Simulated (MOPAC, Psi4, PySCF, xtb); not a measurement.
Interaction energy of C3H6O ··· H6B3N3 (SMILES CC(C)=O and B1NBNBN1). Monomers: optimised at B3LYP-D3(BJ) (def2-TZVP), held rigid. Orientation: lowest of the rigid-body minima from ten starts at GFN2-xTB. The monomers approach along the line of their centres of mass (distance R); nothing else relaxes.

- PM7, restricted, heats of formation (MOPAC)
- RKS-B3LYP/6-311+G** = restricted B3LYP/6-311+G**, spherical d, no counterpoise correction (PySCF)
- GFN1-xTB (xtb)
- SAPT0/jun-cc-pVDZ, frozen core (Psi4)

Interaction energies in kJ/mol; the last columns give the difference from SAPT0:

```json
[
 {"R / Å": "3.20", "PM7": "38.75", "RKS-B3LYP/6-311+G**": "60.33", "GFN1-xTB": "7.61", "SAPT0/jun-cc-pVDZ": "35.20", "PM7 − SAPT0/jun-cc-pVDZ": "3.54", "RKS-B3LYP/6-311+G** − SAPT0/jun-cc-pVDZ": "25.13", "GFN1-xTB − SAPT0/jun-cc-pVDZ": "-27.60"},
 {"R / Å": "3.40", "PM7": "10.24", "RKS-B3LYP/6-311+G**": "31.84", "GFN1-xTB": "-6.57", "SAPT0/jun-cc-pVDZ": "11.91", "PM7 − SAPT0/jun-cc-pVDZ": "-1.67", "RKS-B3LYP/6-311+G** − SAPT0/jun-cc-pVDZ": "19.93", "GFN1-xTB − SAPT0/jun-cc-pVDZ": "-18.47"},
 {"R / Å": "3.59", "PM7": "-3.85", "RKS-B3LYP/6-311+G**": "16.61", "GFN1-xTB": "-11.83", "SAPT0/jun-cc-pVDZ": "0.56", "PM7 − SAPT0/jun-cc-pVDZ": "-4.41", "RKS-B3LYP/6-311+G** − SAPT0/jun-cc-pVDZ": "16.05", "GFN1-xTB − SAPT0/jun-cc-pVDZ": "-12.39"},
 {"R / Å": "3.77", "PM7": "-10.67", "RKS-B3LYP/6-311+G**": "8.51", "GFN1-xTB": "-12.98", "SAPT0/jun-cc-pVDZ": "-4.65", "PM7 − SAPT0/jun-cc-pVDZ": "-6.02", "RKS-B3LYP/6-311+G** − SAPT0/jun-cc-pVDZ": "13.16", "GFN1-xTB − SAPT0/jun-cc-pVDZ": "-8.33"},
 {"R / Å": "3.98", "PM7": "-14.18", "RKS-B3LYP/6-311+G**": "3.54", "GFN1-xTB": "-12.15", "SAPT0/jun-cc-pVDZ": "-7.04", "PM7 − SAPT0/jun-cc-pVDZ": "-7.14", "RKS-B3LYP/6-311+G** − SAPT0/jun-cc-pVDZ": "10.57", "GFN1-xTB − SAPT0/jun-cc-pVDZ": "-5.12"},
 {"R / Å": "4.16", "PM7": "-15.01", "RKS-B3LYP/6-311+G**": "1.39", "GFN1-xTB": "-10.75", "SAPT0/jun-cc-pVDZ": "-7.43", "PM7 − SAPT0/jun-cc-pVDZ": "-7.58", "RKS-B3LYP/6-311+G** − SAPT0/jun-cc-pVDZ": "8.82", "GFN1-xTB − SAPT0/jun-cc-pVDZ": "-3.33"},
 {"R / Å": "4.51", "PM7": "-13.83", "RKS-B3LYP/6-311+G**": "-0.27", "GFN1-xTB": "-7.94", "SAPT0/jun-cc-pVDZ": "-6.45", "PM7 − SAPT0/jun-cc-pVDZ": "-7.38", "RKS-B3LYP/6-311+G** − SAPT0/jun-cc-pVDZ": "6.18", "GFN1-xTB − SAPT0/jun-cc-pVDZ": "-1.49"},
 {"R / Å": "4.79", "PM7": "-11.79", "RKS-B3LYP/6-311+G**": "-0.64", "GFN1-xTB": "-6.13", "SAPT0/jun-cc-pVDZ": "-5.25", "PM7 − SAPT0/jun-cc-pVDZ": "-6.55", "RKS-B3LYP/6-311+G** − SAPT0/jun-cc-pVDZ": "4.61", "GFN1-xTB − SAPT0/jun-cc-pVDZ": "-0.88"},
 {"R / Å": "5.29", "PM7": "-8.02", "RKS-B3LYP/6-311+G**": "-0.71", "GFN1-xTB": "-3.89", "SAPT0/jun-cc-pVDZ": "-3.41", "PM7 − SAPT0/jun-cc-pVDZ": "-4.62", "RKS-B3LYP/6-311+G** − SAPT0/jun-cc-pVDZ": "2.70", "GFN1-xTB − SAPT0/jun-cc-pVDZ": "-0.48"},
 {"R / Å": "6.01", "PM7": "-4.31", "RKS-B3LYP/6-311+G**": "-0.59", "GFN1-xTB": "-2.06", "SAPT0/jun-cc-pVDZ": "-1.83", "PM7 − SAPT0/jun-cc-pVDZ": "-2.47", "RKS-B3LYP/6-311+G** − SAPT0/jun-cc-pVDZ": "1.24", "GFN1-xTB − SAPT0/jun-cc-pVDZ": "-0.23"},
 {"R / Å": "6.99", "PM7": "-2.16", "RKS-B3LYP/6-311+G**": "-0.43", "GFN1-xTB": "-0.93", "SAPT0/jun-cc-pVDZ": "-0.88", "PM7 − SAPT0/jun-cc-pVDZ": "-1.28", "RKS-B3LYP/6-311+G** − SAPT0/jun-cc-pVDZ": "0.44", "GFN1-xTB − SAPT0/jun-cc-pVDZ": "-0.06"},
 {"R / Å": "8.25", "PM7": "-1.11", "RKS-B3LYP/6-311+G**": "-0.24", "GFN1-xTB": "-0.39", "SAPT0/jun-cc-pVDZ": "-0.40", "PM7 − SAPT0/jun-cc-pVDZ": "-0.71", "RKS-B3LYP/6-311+G** − SAPT0/jun-cc-pVDZ": "0.16", "GFN1-xTB − SAPT0/jun-cc-pVDZ": "0.01"}
]
```

PM7 is furthest from SAPT0/jun-cc-pVDZ at 4.16 (-7.58 kJ/mol, below); its mean absolute difference over the points is 4.45 kJ/mol.

RKS-B3LYP/6-311+G** is furthest from SAPT0/jun-cc-pVDZ at 3.20 (25.13 kJ/mol, above); its mean absolute difference over the points is 9.08 kJ/mol.

GFN1-xTB is furthest from SAPT0/jun-cc-pVDZ at 3.20 (-27.60 kJ/mol, below); its mean absolute difference over the points is 6.53 kJ/mol.
